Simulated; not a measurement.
Several settings on one geometry of ZrCp*Br3 (C₁₀H₁₅Br₃Zr) (that of the charge 0 singlet, PBE-D4/def2-SVP). The program on 2 threads of AMD EPYC 7R13 on a shared host and a share (18 GiB) of an NVIDIA H100 80GB HBM3; times are rough.

```xyz
29

Zr    0.000   -0.010   -1.872
C    -1.525   -2.239    0.500
C    -0.687   -1.009    0.324
C     0.749   -0.963    0.313
C     1.662   -2.153    0.361
C     1.152    0.417    0.316
C     2.554    0.932    0.446
C    -0.037    1.226    0.311
C    -0.074    2.720    0.430
C    -1.173    0.344    0.307
C    -2.615    0.756    0.354
H    -1.673   -2.441    1.583
H    -1.050   -3.133    0.053
H    -2.525   -2.132    0.039
H     2.653   -1.928   -0.077
H     1.241   -3.018   -0.188
H     1.825   -2.479    1.412
H     2.690    1.903   -0.068
H     2.805    1.086    1.518
H     3.294    0.227    0.023
H     0.782    3.199   -0.083
H    -0.028    3.019    1.500
H    -1.000    3.146    0.000
H    -2.770    1.757   -0.091
H    -2.977    0.794    1.404
H    -3.265    0.043   -0.190
Br    2.322   -0.161   -2.870
Br   -1.063    2.055   -2.881
Br   -1.268   -1.957   -2.872
```

Totals from different functionals, basis sets or treatments of relativity can't be compared as stabilities.

In the def2 sets Zr takes a core potential; there is no spin–orbit coupling. Correlated methods freeze 37 core orbitals; core or outer-core shells of Zr, Br are correlated, in sets that lack core-valence functions.

The spins typed aren't always the lowest for that charge.

(1) Give the basis size and estimate the energy, ⟨S²⟩ and time of these runs.

| run | method | charge | state | further keys |
| --- | --- | --- | --- | --- |
| 1 | UKS r2SCAN/def2-mTZVP | 1 | doublet | scf: {omitted_lower_state_checks: [starts]}; forces asked |
| 2 | UKS B2GP-PLYP/def2-SVP | -1 | doublet | scf: {omitted_lower_state_checks: [starts]} |
| 3 | RKS r2SCAN50/def2-SVP | 0 | singlet | scf: {lower_state_search: off}; forces asked |

Answers

(1) 
```
run  functions  energy (Eh)  ⟨S²⟩  wall time
  1        376   -8159.4623  0.76       26 s
  2        342   -8156.4228  0.76       20 s
  3        342   -8158.3371     –       14 s
```

The highest occupied level of an anion often lies above zero with these methods, and sets without diffuse functions describe the outer electron poorly.
